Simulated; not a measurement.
The structure below was handed to an optimiser as a first guess. [LaCl2]+, start shape: linear; pre-relaxed with B3LYP (VWN5)-D3(BJ)/def2-TZVP with def2 ECPs. The geometry shown is the pre-relaxed one.

```xyz
3

La     0.0000     0.0000     0.0000
Cl     0.0000     0.0000     2.5793
Cl     0.0000     0.0000    -2.5793
```
Charge +1, spin multiplicity 1.

Does this structure survive relaxation with frozen-core CCSD(T)/def2-TZVP with def2 ECPs, restricted, and what comes out?

After 3 energy evaluations the energy has fallen by 0.02 kJ/mol and the intended bonds are there, in a shape that is linear. The end point (D∞h): saddle of order 2, 78i, 78i cm⁻¹. The lowest imaginary mode moves mainly Cl2, Cl3, La1. The symmetry of the start probably held the run here.
Displaced along the imaginary mode, the structure relaxes by a further 49.9 kJ/mol and now the bonds are those of the previous point, in a shape that is bent, 109° (now against before: Cl–La 2.52 against 2.58 Å; sorted bond angles differing by up to 71°). The end point (C2v): minimum.

Final distances La1–Cl2 2.519 Å, La1–Cl3 2.519 Å; angles at La1 109°.

Frozen orbitals beyond the core potentials: 10. Spin–orbit coupling is left out, which matters for heavy atoms. Bonds are judged by distance (1.2 times the sum of covalent radii, 1.32 for bridging hydrogen, 1.5 where pieces are held stiffly; atoms across a flat four-ring of two O, N, S or halogen bridges, and doubly bridged s-block atoms, are not joined).
